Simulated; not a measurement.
`NC(=S)[SiH2][SiH3]` + H₂ → `NC([SiH3])=S` + SiH₄ at 500 K and 1 bar (hydrogenolysis of the Si–Si bond).

Gas-phase electronic energies from the program, PBE0-D4/def2-TZVP geometries. CCSD(T)/CBS is the MP2 limit (def2-TZVPP, def2-QZVPP) plus CCSD(T) − MP2 in def2-TZVPP, frozen cores. This one scheme is used for every species. One conformer a species, not always the lowest.

| species | CCSD(T)/CBS energy (Eh) | H − E (kJ/mol) | S (J/(mol·K)) |
| --- | --- | --- | --- |
| `NC(=S)[SiH2][SiH3]` | -1072.88529 | 256.4 | 462.2 |
| H₂ | -1.17544 | 41.0 | 145.5 |
| `NC([SiH3])=S` | -782.60237 | 195.7 | 377.5 |
| SiH₄ | -291.46306 | 102.4 | 230.9 |

H − E and S are ideal-gas, rigid-rotor, harmonic terms from PBE0-D4/def2-TZVP, for one conformer and one mirror image of each species. For small species the MP2-based limit differs from directly extrapolated CCSD(T) by up to some mEh (0.8 for H₂); such offsets cancel only in part. 1 Eh = 2625.50 kJ/mol, R = 8.31446 J/(mol·K).

Q: By hand: ΔE, ΔH, ΔS and ΔG.

A: ΔE = (-782.60237) + (-291.46306) − (-1072.88529) − (-1.17544) = -0.00470 Eh = -12.3 kJ/mol. Δ(H − E) = 195.7 + 102.4 − 256.4 − 41.0 = 0.7, so ΔH = -11.6 kJ/mol. ΔS = 377.5 + 230.9 − 462.2 − 145.5 = 0.7 J/(mol·K). ΔG = -11.6 − 500 × (0.7)/1000 = -11.9 kJ/mol.

Q: By hand: the equilibrium constant, and the temperature at which ΔG would vanish if ΔH and ΔS stayed fixed.

A: log₁₀ K = −ΔG/(RT ln 10) = 1.2. ΔH and −TΔS have one sign here, so there is no such temperature. One of them is within its doubt of zero, so this could turn.

The number of gas molecules stays the same, so ΔS is small and ΔH decides. A doubt of 5 kJ/mol in ΔE shifts log₁₀ K by 0.5 here. Other conformers and mirror images would add mixing entropy, several J/(mol·K) or more a flexible species. Modes under 60 cm⁻¹, often nearly free rotors, make the harmonic entropy too high. These are equilibria of isolated gas molecules and say nothing of rates. Largest T1 diagnostic: 0.018 (customary marks: 0.02 for closed shells, 0.045 for open ones).

Wall times of runs on species here (2 to 12 atoms): PBE0-D4/def2-TZVPP single point (4 runs), 0.05 to 4.8 s each on 2 to 4 threads; CCSD(T)/def2-QZVPP single point (2 runs), 0.15 to 12 s each on 2 threads; PBE0-D4/def2-TZVP relaxation (4 runs), 0.15 to 67 s each on 2 to 4 threads; MP2/def2-QZVPP single point (2 runs), 25 to 32 s each on 2 to 4 threads; CCSD(T)/def2-TZVPP single point (4 runs), 0.1 s to 3.8 min each on 2 to 4 threads; PBE0-D4/def2-TZVP vibrational analysis (4 runs), 0.15 s to 3.4 min each on 2 to 4 threads. The processor was Arm Neoverse V1 (where recorded). Some hosts were shared, so the times are rough. The program was a development build.
